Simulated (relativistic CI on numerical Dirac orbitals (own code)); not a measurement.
Radial Dirac CI calculation of Bh: levels, rates and radial parameters.

Command:

```sh
python run_levels.py task.json out
```

Input:

```
atom Bh  Z=107  charge=0  electrons=107
nucleus A=270  rms_radius_fm=5.9733
hamiltonian dirac-coulomb  breit=on  qed=on  c_scale=1
orbitals kli  potential=per-configuration
slater_scale 0.85
correlation p86
mixing on
configurations
  [Rn] 5f14 6d5 7s2
  [Rn] 5f14 6d6 7s
  [Rn] 5f14 6d7
  [Rn] 5f14 6d5 7s 7p
  [Rn] 5f14 6d4 7s2 7p
  [Rn] 5f14 6d3 7s2 7p2
  [Rn] 5f14 6d5 7s 7d
  [Rn] 5f14 6d5 7p2
  [Rn] 5f14 6d4 7s2 8s
  [Rn] 5f14 6d6 7p
  [Rn] 5f14 6d4 7s2 8p
  [Rn] 5f14 6d4 7s2 7d
  [Rn] 5f14 6d4 7s2 9s
  [Rn] 5f14 6d4 7s 7p2
  [Rn] 5f14 6d4 6f 7s2
  [Rn] 5f14 6d5 7s 8s
  [Rn] 5f14 6d4 7s2 9p
  [Rn] 5f14 6d4 7s2 7f
  [Rn] 5f14 6d4 7s2 10p
  [Rn] 5f14 6d4 7s2 8f
  [Rn] 5f14 6d4 7s2 9f
end
```

Hardware: one thread of Intel Xeon Platinum 8488C, on a shared host. Rates were computed among at most 341 levels.

(1) How large is the problem, and how long does it take?

Answers

(1) 5645 determinants at the lowest M give 5645 levels; 227 SCF iterations in all; about 6.7 s of CPU and 0.28 GiB at the peak.
